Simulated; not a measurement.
Kohn–Sham single points on `C=C[Si](N)(O)Cl`.

```yaml
crystal:
  periodic: [false, false, false]
  atoms:
    - {symbol: C, position_ang: [-0.324375, 1.775407, -0.690504]}
    - {symbol: C, position_ang: [-0.662337, 1.019391, 0.351573]}
    - {symbol: Si, position_ang: [-0.042596, -0.705965, 0.586846]}
    - {symbol: N, position_ang: [1.344879, -0.928920, -0.377051]}
    - {symbol: O, position_ang: [-1.133132, -1.873641, 0.226117]}
    - {symbol: Cl, position_ang: [0.271051, -0.973291, 2.604988]}
    - {symbol: H, position_ang: [-0.703067, 2.785651, -0.819010]}
    - {symbol: H, position_ang: [0.347576, 1.410693, -1.462271]}
    - {symbol: H, position_ang: [-1.342199, 1.430669, 1.095219]}
    - {symbol: H, position_ang: [1.695822, -1.866019, -0.502156]}
    - {symbol: H, position_ang: [2.105096, -0.270047, -0.311420]}
    - {symbol: H, position_ang: [-1.479617, -1.858925, -0.668330]}
basis:
  gaussian: {orbitals: def2-TZVPP}
hamiltonian: {xc: {name: B3LYP}, dispersion: d4}
output: {forces: true, orbitals: {seedname: orbitals}}
```

```sh
$ dft run in.yaml --threads 2 --pin off --events-out ev --progress --plain --max-ram 22528MiB --backend cuda --devices 0, --max-vram 18GiB
```

It prints (some lines left out):

```
Functional definition: B3LYP
1624 factors; their error is unknown
mean field evaluation 1: about -26100.2521 eV, gradient 9.4e1 eV
mean field evaluation 2: about -26081.0494 eV, gradient 1.3e2 eV
mean field evaluation 4: about -26116.6625 eV, gradient 7.2e0 eV
mean field evaluation 8: about -26116.7694 eV, gradient 1.6e-1 eV
mean field evaluation 16: about -26116.8068 eV, gradient 3.8e-4 eV
mean field -26116.80679673 eV, -959.7749471722 hartree, gradient 1.2e-5 eV, S^2 0.000000; 0 other end points of the search recorded, 0 dependent functions left out
reference -26116.80709059 eV, -959.7749579716 hartree; 32, 32 occupied and 260, 260 virtual orbitals, 1624 factors
Total energy: -26117.32920608 eV, -959.7941453618 hartree
Atom 0 at    -0.324375     1.775407    -0.690504 Å, force     0.023278     0.114847    -0.119101 eV/Å
Atom 1 at    -0.662337     1.019391     0.351573 Å, force    -0.066942     0.011660     0.075791 eV/Å
Atom 2 at    -0.042596    -0.705965     0.586846 Å, force    -0.007931     0.099582    -0.029508 eV/Å
Atom 3 at     1.344879    -0.928920    -0.377051 Å, force     0.087232    -0.020683    -0.024907 eV/Å
Atom 4 at    -1.133132    -1.873641     0.226117 Å, force    -0.097862    -0.079563    -0.071587 eV/Å
Atom 5 at     0.271051    -0.973291     2.604988 Å, force     0.044154    -0.028829     0.229963 eV/Å
Atom 6 at    -0.703067     2.785651    -0.819010 Å, force     0.033499    -0.068415    -0.003201 eV/Å
Atom 7 at     0.347576     1.410693    -1.462271 Å, force    -0.054469     0.052210     0.053544 eV/Å
Atom 8 at    -1.342199     1.430669     1.095219 Å, force     0.046102    -0.022484    -0.050665 eV/Å
Atom 9 at     1.695822    -1.866019    -0.502156 Å, force     0.024448     0.009235    -0.018052 eV/Å
Atom 10 at     2.105096    -0.270047    -0.311420 Å, force     0.014312    -0.017069    -0.024580 eV/Å
Atom 11 at    -1.479617    -1.858925    -0.668330 Å, force    -0.045825    -0.050492    -0.017696 eV/Å
Dipole moment:     0.160291     0.200204    -0.570887 e Å
```

Run time 2.4 s (2 threads of an AMD EPYC 7R13 on a shared host and a share of an NVIDIA H100 80 GB); peak host memory 0.88 GiB.

With the line `hamiltonian: {xc: {name: wB97X-V}}` and no forces (abridged; 3.4 s):

```
Functional definition: wB97X-V
mean field evaluation 16: about -26110.8783 eV, gradient 1.7e-4 eV
mean field -26110.87825018 eV, -959.5570771051 hartree, gradient 5.1e-5 eV, S^2 0.000000
Total energy: -26110.87824809 eV, -959.5570770284 hartree
```

B3LYP takes the VWN-RPA correlation (the form of Gaussian; ORCA's B3LYP/G).
